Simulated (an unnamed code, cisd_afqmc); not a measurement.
System: H₂Se, charge 0, singlet. H2Se (selane, SMILES [SeH2]).
B3LYP-D3(BJ)/def2-TZVP minimum from the unnamed code:
```xyz
3

Se    -0.0012     0.0571     0.0009
H     -1.0300    -0.9935    -0.0128
H      1.0722    -0.9476    -0.0191
```

Atomisation energy term by term, kcal/mol (programs: unnamed code, cisd_afqmc). Open shells are spin-unrestricted; no spin-orbit coupling. Correlated methods leave the cores frozen (noble-gas shells, and filled d and f shells in the p block). No relativity. AFQMC/CISD: phaseless, guided by CISD from CCSD amplitudes; bars are statistical, one sigma. Outlying blocks are dropped, and bars are widened where a walk drifts. Over all cases where full CI ran beside it in this data, AFQMC minus full CI had a median of +0.1 mEh and passed +0.4 mEh in a tenth of the cases. CBS(X,Y): correlation extrapolated as X^-3, Hartree-Fock from the larger set (Q,5: extrapolated as (X+1)exp(-9√X)). A bracket is a step between two methods taken in the basis named. Where a partner has so few electrons that a lower coupled-cluster level is exact, that level stands in.

| term | basis | kcal/mol |
|---|---|---|
| Hartree-Fock | CBS(cc-pVQZ,cc-pV5Z) | 111.28 |
| CCSD correlation | CBS(cc-pVQZ,cc-pV5Z) | 49.63 |
| (T) | CBS(cc-pVQZ,cc-pV5Z) | 2.22 |
| CCSDT(Q) - CCSD(T) | cc-pV5Z | 0.13 |
| CCSDTQ - CCSDT(Q) | cc-pVTZ | 0.01 |
| minus zero-point energy | B3LYP-D3(BJ)/def2-TZVP, harmonic | -8.44 |
| sum: D0 |  | 154.8 |

The step beyond CCSD(T) by other levels: CCSDTQ in cc-pVDZ 0.19; AFQMC/CISD in cc-pVDZ 0.17 ± 0.07; CCSDT(Q) in cc-pVDZ 0.19; CCSDTQ in cc-pVTZ 0.14; AFQMC/CISD in cc-pVTZ 0.13 ± 0.19; CCSDT(Q) in cc-pVTZ 0.13; CCSDT(Q) in cc-pVQZ 0.13 kcal/mol.
